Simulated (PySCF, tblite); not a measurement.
Species: C₅H₁₀OSe.
Z-matrix (Å and degrees, GFN2-xTB geometry), rows numbered from 1:
```
C 
O   1  1.4064
C   2  1.4097  1  114.41
C   3  1.5210  2  112.32  1    72.38
C   4  1.4992  3  119.45  2   112.47
C   5  1.4970  4   60.01  3  -106.20
Se  6  1.9487  4  118.06  5  -110.96
H   1  1.0951  2  111.92  3   -62.68
H   1  1.0879  2  106.35  3   178.23
H   1  1.0962  2  110.62  3    59.16
H   3  1.0933  2  104.64  1  -168.21
H   3  1.0986  2  110.34  1   -51.10
H   4  1.0841  3  114.86  2   -99.77
H   5  1.0807  4  118.84  6  -108.04
H   5  1.0802  4  117.35  6   108.12
H   6  1.0843  4  118.41  5   108.83
H   7  1.4638  6   92.87  4   157.15
```

Jobs on this species (17 atoms, 82 electrons) with PySCF (density fitting) and tblite. Hardware of each: one thread, AMD EPYC 9R14 (x86_64), on a shared host. Other jobs ran on the host; a repeat could differ by tens of per cent or more.

```csv
level and settings,work,basis functions,SCF cycles,wall time
GFN2-xTB,Hessian by finite differences,–,–,–
PBE0/pcSseg-1,"shieldings, ring-centre shieldings, charges and field gradients",193,?,?
PBE0/def2-SVPD,"8 singlets by full TDDFT, 3 Tamm–Dancoff triplets, polarisability, density and orbital grids written",244,12,47 s
GFN2-xTB,L-BFGS relaxation,–,–,–
```

Task: Fill in the missing figures.

Result: 
- PBE0/pcSseg-1; shieldings, ring-centre shieldings, charges and field gradients: 27 s, 12 SCF cycles
